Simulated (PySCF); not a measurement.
C4H10O. Atoms are numbered in the order given.

```xyz
15

C     -0.2951     2.5161     0.0000
C      0.5274     1.2273     0.0000
C     -0.3372    -0.0351     0.0000
C      0.4743    -1.3210     0.0000
O     -0.4284    -2.4133     0.0000
H     -0.9447     2.5716     0.8890
H      0.3524     3.4070     0.0000
H     -0.9447     2.5716    -0.8890
H      1.1924     1.2156    -0.8824
H      1.1924     1.2156     0.8824
H     -0.9987    -0.0431    -0.8837
H     -0.9987    -0.0431     0.8837
H      1.1352    -1.3415    -0.8916
H      1.1352    -1.3415     0.8916
H      0.0900    -3.2304     0.0000
```
Charge 0, spin multiplicity 1.

Geometry optimised at TPSSh-D3(BJ)/def2-SVP. One conformer was computed; it need not be the lowest.

Computed with CAM-B3LYP/def2-TZVP (PySCF).

ESP charges are fitted to the potential on shells at 1.4 to 2.0 van der Waals radii. Atomic charges (e):

```tsv
atom	meta-Löwdin	IAO	ESP fit	Löwdin	Mulliken
C1	-0.32	-0.40	-0.41	-0.32	-0.35
C2	-0.18	-0.24	0.13	-0.30	-0.19
C3	-0.18	-0.24	0.10	-0.27	-0.16
C4	0.03	-0.02	0.18	-0.36	-0.04
O5	-0.55	-0.57	-0.68	-0.05	-0.45
H6	0.10	0.13	0.09	0.12	0.11
H7	0.11	0.14	0.11	0.12	0.12
H8	0.10	0.13	0.09	0.12	0.11
H9	0.09	0.12	-0.02	0.13	0.09
H10	0.09	0.12	-0.02	0.13	0.09
H11	0.10	0.13	0.01	0.14	0.10
H12	0.10	0.13	0.01	0.14	0.10
H13	0.08	0.11	-0.01	0.11	0.08
H14	0.08	0.11	-0.01	0.11	0.08
H15	0.33	0.35	0.42	0.17	0.30
```

Computed Mayer and Wiberg (Löwdin basis) orders of the bonds:
```tsv
bond	Mayer	Wiberg
C1–C2	0.97	1.29
C2–C3	0.95	1.21
C3–C4	0.98	1.24
C4–O5	1.08	1.58
C1–H6	0.98	0.91
C1–H7	0.98	0.91
C1–H8	0.98	0.91
C2–H9	0.97	0.85
C2–H10	0.97	0.85
C3–H11	0.96	0.84
C3–H12	0.96	0.84
C4–H13	0.97	0.88
C4–H14	0.97	0.88
O5–H15	0.90	1.03
```
